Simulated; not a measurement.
Reactions of `C[N](C)[Ga]([Cl])[Cl]`.

Isolated molecules relaxed with PBE0-D4/def2-TZVP; ΔE leaves out vibrations. CCSD(T)/CBS adds triple-zeta CCSD(T) − MP2 to the extrapolated MP2 energy (def2 sets, frozen cores). def2 core potentials past Kr. For Ga, Ge, I, Se outer-core shells are correlated without core-valence functions, which leaves a few kJ/mol of doubt a bond. Scalar relativity is left out up to krypton. Each species was taken in one conformer, which may not be the lowest.

(1) Order these by ΔE at CCSD(T)/CBS, lowest first. (Estimate.)
A. `C[N](C)[Ga]([Cl])[Cl]` + `O=C/C=C\O` → `[Cl][Ga-]1([Cl])[O]C=CC=[O+]1` + `CNC`
B. `C[N](C)[Ga]([Cl])[Cl]` → `[Cl][GaH][Cl]` + `C=NC`
C. `C[N](C)[Ga]([Cl])[Cl]` + HI → `[Cl][Ga]([Cl])[I]` + `CNC`
D. `C[N](C)[Ga]([Cl])[Cl]` + `NC(O)O` → `COC(N)O` + `C[NH][Ga]([Cl])[Cl]`
E. `C[N](C)[Ga]([Cl])[Cl]` + `[CH2]1[NH][AlH]1` → `C[N]1[CH2][AlH]1` + `C[NH][Ga]([Cl])[Cl]`
F. `C[N](C)[Ga]([Cl])[Cl]` + `CC(C)(C)[O][Ge][F]` → `CC(C)(C)[O][Ga]([Cl])[Cl]` + `C[N](C)[Ge][F]`
G. `C[N](C)[Ga]([Cl])[Cl]` + `O[SiH3]` → `[SiH3][O][Ga]([Cl])[Cl]` + `CNC`
H. `C[N](C)[Ga]([Cl])[Cl]` + H₂Se → `[Cl][Ga]([Cl])[SeH]` + `CNC`

Largest T1 diagnostic: 0.018, for `O=C/C=C\O`.

## Answers

(1) A (-26.3 kcal/mol), C (-17.4 kcal/mol), H (-12.7 kcal/mol), G (-3.4 kcal/mol), E (-1.3 kcal/mol), F (+1.7 kcal/mol), D (+5.4 kcal/mol), B (+38.2 kcal/mol).

Wall-clock times of runs on species here: PBE0-D4/def2-TZVP vibrational analysis (18 runs), 3.6 s to 3 min each. They ran on 2 to 4 threads of various AMD EPYC, Arm Neoverse and Intel Xeon processors (where recorded), plus one NVIDIA H100 GPU for 2 of the runs. Some shared hosts and GPUs; development build.
